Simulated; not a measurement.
# Energy profile

The step: CH₈SSi₂ ([CH3][SiH]([SiH3])[SH]) → CH₄SSi ([CH3][SiH][S]) + SiH₄; bonds formed: Si2–H4; bonds broken: Si1–Si2, S3–H4 (atoms numbered as in the saddle structure below).

```json
{"atom": "Si1", "x (Å)": "-0.5527", "y (Å)": "-0.3521", "z (Å)": "-0.8514"}
{"atom": "Si2", "x (Å)": "1.7144", "y (Å)": "0.2465", "z (Å)": "0.2814"}
{"atom": "S3", "x (Å)": "-0.4171", "y (Å)": "-2.3285", "z (Å)": "-1.2862"}
{"atom": "H4", "x (Å)": "0.8209", "y (Å)": "-1.1528", "z (Å)": "-0.4828"}
{"atom": "H5", "x (Å)": "-0.3522", "y (Å)": "0.6749", "z (Å)": "-1.9109"}
{"atom": "C6", "x (Å)": "-1.6609", "y (Å)": "0.2810", "z (Å)": "0.4974"}
{"atom": "H7", "x (Å)": "1.8465", "y (Å)": "-0.2765", "z (Å)": "1.6633"}
{"atom": "H8", "x (Å)": "1.3756", "y (Å)": "1.6952", "z (Å)": "0.3107"}
{"atom": "H9", "x (Å)": "2.9608", "y (Å)": "0.0336", "z (Å)": "-0.4929"}
{"atom": "H10", "x (Å)": "-2.6922", "y (Å)": "0.1492", "z (Å)": "0.1505"}
{"atom": "H11", "x (Å)": "-1.5435", "y (Å)": "-0.3092", "z (Å)": "1.4074"}
{"atom": "H12", "x (Å)": "-1.4997", "y (Å)": "1.3386", "z (Å)": "0.7134"}
```

Electronic energies by CCSD(T) at an estimated basis limit (MP2 extrapolated from triple and quadruple zeta, plus CCSD(T) − MP2 in triple zeta), on PBE0-D4/def2-TZVP structures; CH8SSi2, singlet; no counterpoise correction. Basis: def2-TZVPP and def2-QZVPP; cores frozen in the correlated methods. Extrapolation: Hartree–Fock as exp(−7.88 √X), correlation as X^−2.97.

(1) Give the profile in kJ/mol, counted from the start structure. (An estimate is asked for; the value comes from the calculation.)

The T1 diagnostic stays at or below 0.016.

## Answers

(1) By the calculation:
| point | kJ/mol |
| --- | --- |
| start structure | 0.0 |
| saddle | 211.3 |
| end structure | 100.0 |
| separated: CH4SSi (linked as [CH3][SiH][S]; Si1, S3, H5, C6, H10, H11, H12; singlet) + SiH4 (Si2, H4, H7, H8, H9; singlet) | 105.2 |

For scale, one of the runs: CCSD(T)/def2-TZVPP, 269 basis functions, launched by `dft run in.yaml --threads 4 --pin off --events-out ev --progress --plain --max-ram 9574MiB`. Time: 98 s of wall clock on 4 CPU threads of an Arm Neoverse V2; the host was shared. Peak host memory: 6.2 GiB.
